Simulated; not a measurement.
`CCOC(F)(F)F` + `N[AsH2]` → `CC[AsH]N` + `OC(F)(F)F`  (substitution at a C–O bond)

Isolated molecules relaxed with PBE0-D4/def2-TZVP; ΔE leaves out vibrations. CBS: MP2 limit from def2 TZ/QZ plus the TZ coupled-cluster correction, frozen cores. For As outer-core shells are correlated without core-valence functions, which leaves a few kJ/mol of doubt a bond. Scalar relativity is left out up to krypton. Each species was taken in one conformer, which may not be the lowest.

```json
{"species": "`CCOC(F)(F)F`", "SCS-MP2/def2-QZVPP energy (Eh)": "-491.52922"}
{"species": "`N[AsH2]`", "SCS-MP2/def2-QZVPP energy (Eh)": "-2291.78710"}
{"species": "`CC[AsH]N`", "SCS-MP2/def2-QZVPP energy (Eh)": "-2370.26896"}
{"species": "`OC(F)(F)F`", "SCS-MP2/def2-QZVPP energy (Eh)": "-413.06708"}
```

**Question.** Work out ΔE.

**Answer.** ΔE = (-2370.26896) + (-413.06708) − (-491.52922) − (-2291.78710) = -0.01972 Eh = -51.8 kJ/mol. CCSD(T)/CBS gives -49.9 kJ/mol.

Largest T1 diagnostic among the species: 0.011.

The D4 term adds −4.3 kJ/mol with B3LYP and −2.1 kJ/mol with PBE0; it sums over pairs of atoms, weighted by their polarisabilities, and B3LYP, whose exchange is more repulsive, gets the larger term. In def2-TZVPP, CCSD(T) changes the Hartree–Fock value by −17.3 kJ/mol (the triples alone add −1.6 kJ/mol) and MP2 changes it by −27.1 kJ/mol.

B3LYP here is the variant with VWN-RPA as its local correlation; programs differ in this.

Wall-clock times of runs on species here (6 to 12 atoms): PBE0-D4/def2-TZVPP single point (4 runs), 1.3 to 4.6 s each on 2 to 4 threads, plus one NVIDIA H100 GPU for one of the runs; PBE0-D4/def2-TZVP vibrational analysis (3 runs), 45 s to 1.7 min each on 2 threads, plus one NVIDIA H100 GPU for one of the runs. They ran on Arm Neoverse V1 or Intel Xeon Platinum 8375C (where recorded). Some hosts and some GPUs were shared, and the program was a development build.
